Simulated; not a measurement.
Values are calculated unless marked as measured or tabulated.
Ionisation of neutral curium, [Rn] 5f7 6d1 7s2, to Cm+, [Rn] 5f7 7s2, under several functionals. Dirac Kohn-Sham, spin-unpolarised, spherical densities, point nucleus; open shells fill j = l - 1/2 first; a radial shooting solver on a logarithmic mesh with Libxc functionals.

\begin{tabular}{lrrrrrr}
functional & E(Cm) (hartree) & Exc (hartree) & IE (eV) & -e(HOMO) (eV) & <r> HOMO (bohr) & IE error (eV) \\ \hline
HCTH/407 & -31382.2083 & -534.7227 & 5.597 & 2.313 & 3.085 & -0.395 \\
XLYP & -31369.3967 & -521.4546 & 5.410 & 2.115 & 3.111 & -0.582 \\
revPBE & -31367.1326 & -519.1828 & 5.456 & 2.179 & 3.095 & -0.536 \\
AM05 & -31351.8724 & -503.7985 & 5.513 & 2.207 & 3.070 & -0.480 \\
LDA (Slater exchange, Perdew-Zunger correlation) & -31351.0813 & -502.9989 & 5.750 & 2.416 & 3.056 & -0.243 \\
BLYP & -31367.9373 & -519.9829 & 5.393 & 2.094 & 3.103 & -0.599 \\
PBE & -31366.5443 & -518.5885 & 5.519 & 2.230 & 3.088 & -0.473 \\
BP86 & -31369.5886 & -521.6588 & 5.675 & 2.369 & 3.074 & -0.317 \\
PW91 & -31368.9946 & -521.0644 & 5.578 & 2.279 & 3.084 & -0.414 \\
\end{tabular}

NIST Atomic Spectra Database: 5.992 eV (measured). Closest: LDA (Slater exchange, Perdew-Zunger correlation). The Delta-SCF values span 0.36 eV, the total energies 31.13 hartree. The highest occupied level is 6d3/2. Spin polarisation and multiplet splitting are left out, so open shells lie too high by an amount that depends on their filling.

Beside tabulated values, note that spin-unpolarised runs miss the spin-polarisation part of the exchange energy of open shells.

Time and hardware: 18 timed runs behind this took 0.25 to 0.28 s of wall time each (median 0.26 s), on one thread (processor not recorded).
